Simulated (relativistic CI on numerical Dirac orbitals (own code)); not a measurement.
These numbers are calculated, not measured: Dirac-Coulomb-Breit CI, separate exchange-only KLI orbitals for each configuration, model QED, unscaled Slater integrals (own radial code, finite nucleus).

Configurations in the expansion: 1s2, 1s.2s, 1s.2p, 1s.3s, 1s.3p, 1s.3d, 1s.4s, 1s.4p, 1s.4d, 1s.4f, 1s.5s, 1s.5p, 1s.5d, 1s.5f, 1s.5g, 1s.6s, 1s.6p, 1s.6d, 2s2. Levels of other configurations are missing.

At this charge energies of transitions that change n are usually good to better than 1 %, and those within a shell (Δn = 0) to a few per cent.

Outline of the computed level scheme of Lr CII. Lowest level of each configuration: 1s2 1S_0 at 0 eV; 1s.2s 3S_1 at 125523 eV; 1s.2p 3P°_1 at 125651 eV; 1s.3s 3S_1 at 151258 eV; 1s.3p 3P°_1 at 151286 eV; 1s.3d 3D_2 at 153600 eV; 1s.4s 3S_1 at 159885 eV; 1s.4p 3P°_1 at 159896 eV; 1s.4d 3D_2 at 160855 eV.

Some strong electric-dipole decays among the lowest 27 levels: 1s.2p 1P°_1 → 1s2 1S_0 (7.6e+16 s⁻¹); 1s.2p 3P°_1 → 1s2 1S_0 (4.8e+16 s⁻¹); 1s.3p 1P°_1 → 1s2 1S_0 (2.2e+16 s⁻¹); 1s.3p 3P°_1 → 1s2 1S_0 (9.9e+15 s⁻¹); 1s.4p 1P°_1 → 1s2 1S_0 (9.4e+15 s⁻¹); 1s.3d 3D_2 → 1s.2p 3P°_1 (7.3e+15 s⁻¹); 1s.3d 3D_3 → 1s.2p 3P°_2 (6.8e+15 s⁻¹); 1s.3d 1D_2 → 1s.2p 1P°_1 (6.1e+15 s⁻¹).

LS names give the leading component of a level, which can be under half, so a name can repeat, a term be missing and a line seem to break the LS rules.

A run of the calculation behind this took 1.5 s on one thread (processor not recorded).
